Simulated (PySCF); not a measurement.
Species: 2-chlorobenzonitrile, C7H4ClN.
SMILES: `Clc1c(C#N)cccc1`

The closed-shell ground state was solved at several levels (PySCF, density fitting, gas phase, non-relativistic). Geometry: PBE0-D3(BJ)/def2-SVP; no solvent, vibrations or thermal averaging.

| level | basis functions | total energy (Eh) | HOMO (eV) | LUMO (eV) | gap (eV) | dipole (D) |
| --- | --- | --- | --- | --- | --- | --- |
| PBE0/pcSseg-1 | 180 | -783.4925 | -7.79 | -1.92 | 5.87 | 5.20 |
| B97-2/pcSseg-1 | 180 | -783.9448 | -7.55 | -1.95 | 5.60 | 5.19 |

Task: What might CAM-B3LYP/def2-SVPD (219 basis functions) give for the same quantities?

Result: Total energy -783.5599 Eh, HOMO -8.97 eV, LUMO -0.88 eV, gap 8.09 eV, dipole 5.31 D.

Task: Over all these levels, which gives the widest orbital gap and which the narrowest?

Result: CAM-B3LYP/def2-SVPD (range-separated hybrid) has the widest, 8.09 eV, and B97-2/pcSseg-1 (global hybrid, 21 % exact exchange) the narrowest, 5.60 eV. Functional and basis both differ between the two, so the spread mixes both effects.

Task: How far do the dipole and the HOMO energy spread over the levels?

Result: The dipole runs from 5.19 to 5.31 D (mean 5.24 D) and the HOMO from -8.97 to -7.55 eV.

Wall-clock times with 13 atoms in the input: B97-2/pcSseg-1 NMR shielding, 34 s; PBE0/pcSseg-1 NMR shielding, 37 s; TDDFT CAM-B3LYP/def2-SVPD, 6 min. They ran on one thread (processor not recorded). This isn't a like-for-like benchmark.
